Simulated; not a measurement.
`C[BH][AlH][SiH2]C` + `FCBr` → `C[SiH2]C(F)Br` + `C[BH][AlH2]`  (formal exchange of groups at the Si–Al bond)

Isolated molecules relaxed with PBE0-D4/def2-TZVP; ΔE leaves out vibrations. CBS: MP2 limit from def2 TZ/QZ plus the TZ coupled-cluster correction, frozen cores. For Br outer-core shells are correlated without core-valence functions, which leaves a few kJ/mol of doubt a bond. Scalar relativity is left out up to krypton. One conformer a species, not always the lowest.

`C[BH][AlH][SiH2]C`:

Z-matrix (Å, degrees):
```
C
B 1 1.559
H 1 1.105 2 103.2
H 1 1.091 2 117.4 3 116.8
H 1 1.094 2 113.9 3 -113.0
Al 2 2.125 1 126.9 3 -97.5
H 2 1.208 1 115.2 3 76.8
Si 6 2.469 2 121.4 1 83.5
H 6 1.599 2 121.2 1 -97.5
C 8 1.886 6 114.2 2 -1.2
H 8 1.496 6 109.9 2 121.3
H 8 1.497 6 109.4 2 -123.2
H 10 1.092 8 110.8 6 60.3
H 10 1.092 8 111.1 6 -179.5
H 10 1.093 8 110.8 6 -59.3
```

`FCBr`:

```xyz
5

F    -0.964    0.257   -0.947
C    -0.019   -0.154   -0.073
Br    0.557    1.312    1.051
H    -0.433   -0.915    0.586
H     0.858   -0.500   -0.616
```

`C[SiH2]C(F)Br`:

Z-matrix (Å, degrees):
```
C
Si 1 1.859
H 1 1.092 2 110.4
H 1 1.091 2 110.8 3 -120.3
H 1 1.092 2 110.3 3 119.6
C 2 1.908 1 110.1 3 -177.1
H 2 1.485 1 113.1 3 64.0
H 2 1.489 1 111.5 3 -59.5
Br 6 1.956 2 109.1 1 -61.1
F 6 1.368 2 111.2 1 59.1
H 6 1.091 2 114.8 1 -177.8
```

`C[BH][AlH2]`:

Cartesian coordinates in Å:
```
C -1.024 -1.010 0.211
B -0.002 -0.164 -0.605
Al 1.350 1.294 0.155
H -0.859 -1.097 1.286
H -1.232 -1.996 -0.213
H -1.964 -0.442 0.085
H -0.043 -0.320 -1.801
H 0.913 2.814 0.368
H 2.861 0.922 0.513
```

```csv
species,HF/def2-QZVPP energy (Eh)
`C[BH][AlH][SiH2]C`,-637.13668
`FCBr`,-2710.99078
`C[SiH2]C(F)Br`,-3040.16544
`C[BH][AlH2]`,-307.95686
```

Problem. Work out ΔE.

Solution. ΔE = (-3040.16544) + (-307.95686) − (-637.13668) − (-2710.99078) = 0.00516 Eh = +13.5 kJ/mol. CCSD(T)/CBS gives +12.3 kJ/mol.

Largest T1 diagnostic among the species: 0.012.

The D4 term adds −5.4 kJ/mol with B3LYP and −2.5 kJ/mol with PBE0; it sums over pairs of atoms, weighted by their polarisabilities, and B3LYP, whose exchange is more repulsive, gets the larger term.

B3LYP here is the variant with VWN-RPA as its local correlation; programs differ in this.

Wall-clock times of runs on species here (5 to 15 atoms): MP2/def2-QZVPP single point (4 runs), 4.1 to 45 s each on 2 to 4 threads, plus one NVIDIA H100 GPU for one of the runs; PBE0-D4/def2-TZVP relaxation (4 runs), 6 s to 2.1 min each on 2 to 4 threads, plus one NVIDIA H100 GPU for one of the runs; PBE0-D4/def2-TZVP vibrational analysis (2 runs), 14 to 33 s each on 2 threads. They ran on various AMD EPYC and Arm Neoverse processors (where recorded). Some hosts and some GPUs were shared, and the program was a development build.
